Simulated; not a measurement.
All-electron atom: the americium ion Am57+ in [Kr] 4d2.

All-electron calculation, scalar-relativistic Kohn-Sham, SCAN, spin-polarised, spherical densities, finite nucleus; open shells are filled with parallel spins first (spin-orbit coupling, left out, can overturn this in heavy ions); meta-GGA in the generalised Kohn-Sham scheme; Fermi nuclear charge, rms radius 5.9048 fm. Program: a radial shooting solver on a logarithmic mesh with Libxc functionals.

Energy parts (eV):
total: -756990.28
kinetic: 914142.56
electron-nucleus: -1798578.15
Hartree: 137521.36
exchange-correlation: -10076.06

Orbitals (lengths in bohr, moments of r in powers of bohr; r(max) is where P^2 peaks; r(90%) holds 90 % of the orbital's charge):
orbital  occ.  eigenvalue (eV)    r(max)       <r^4>  r(90%)
1s up       1        -128742.3  0.007661   1.651e-07  0.0242
1s down     1        -128742.0  0.007661   1.651e-07  0.0242
2s up       1        -27004.03   0.04591  0.00002211  0.0853
2s down     1        -27001.03   0.04591  0.00002211  0.0853
2p up       3        -22756.61   0.03960  0.00002077  0.0839
2p down     3        -22753.69   0.03959  0.00002077  0.0839
3s up       1        -9173.223    0.1294   0.0007363   0.204
3s down     1        -9171.404    0.1294   0.0007353   0.204
3p up       3        -7987.174    0.1326   0.0008796   0.214
3p down     3        -7985.004    0.1326   0.0008778   0.214
3d up       5        -7036.720    0.1084   0.0006623   0.200
3d down     5        -7033.353    0.1084   0.0006612   0.200
4s up       1        -4309.230    0.2754     0.01071   0.395
4s down     1        -4297.172    0.2753     0.01073   0.396
4p up       3        -3872.996    0.2902     0.01334   0.418
4p down     3        -3861.244    0.2901     0.01337   0.419
4d up       2        -3491.737    0.2847     0.01359   0.423

The highest occupied level is 4d up at -3491.7 eV. For comparison, the ionisation energy in NIST's Atomic Spectra Database is 3563 eV (theoretical). In exact Kohn-Sham theory the highest level is minus the ionisation energy; the functional's error, spin-orbit coupling or QED terms that a run lacks, the filling of open shells and the uncertainty of a tabulated value can all part the two. The electron density at the nucleus is 8.751e+06 e/bohr^3 (large components only). The spin density at the nucleus is -46.57 e/bohr^3 (1s -16.17, 2s -56.95, 3s 16.59, 4s 9.95).

Empty levels of this run are not shown, since the potential may be unsettled where no density lies.

The run behind this needed 0.17 s (wall time) on one thread (processor not recorded).
